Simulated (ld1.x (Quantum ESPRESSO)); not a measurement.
## Building the TM potential for Rn (BLYP, scalar-relativistic).

| Property | Result |
| --- | --- |
| Element | Rn |
| Generator | ld1.x (Quantum ESPRESSO) 7.5 |
| Type | norm-conserving Troullier–Martins (Kleinman–Bylander form) |
| Functional | BLYP |
| Relativity | scalar-relativistic |
| Frozen core | [Xe] 4f14 |
| Valence charge | 18 |
| Reference configuration | 5d10 6s2 6p6 |
| Partial waves | 6s (bound): rc 1.60 bohr; 6p (bound): rc 1.75 bohr; 5d (bound): rc 1.05 bohr |
| Local potential | all-electron potential smoothed inside 1.40 bohr (lloc = -1) |
| Core correction | Bessel-smoothed model core, default radius (core density twice the valence density) |

All-electron outer shells of the reference configuration (BLYP, scalar-relativistic, ld1.x):

```tsv
shell	level (eV)	outermost node (bohr)	outermost maximum (bohr)
5s	-201.47	0.42	0.72
5p	-127.54	0.45	0.81
5d	-46.04	0.48	0.94
6s	-21.75	0.90	1.64
6p	-7.54	1.04	2.06
```

Calculated quality:

```json
{
  "Cutoffs needed": "110 Ry and 180 Ry (the cutoffs (Ry, on a coarse ladder) from which the occupation-weighted sum of valence levels, in a spherical-Bessel basis at the reference potential, stays within 10 and 1 mRy of its value at 400 Ry)",
  "Ghost test": "ghost states, extra bound levels that the all-electron valence spectrum of the same l lacks: s at -172.7 eV, p at -47.7 eV; a true bound ghost makes a file unfit for plane-wave use (spherical-Bessel basis up to 400 Ry, 20 bohr box)",
  "Largest excitation error": "-329 meV (all-electron minus pseudo) for 5d9 6s2 6p6, out of 7 test configurations"
}
```

Generation and tests took about 2.6 s on one core of a shared server CPU.
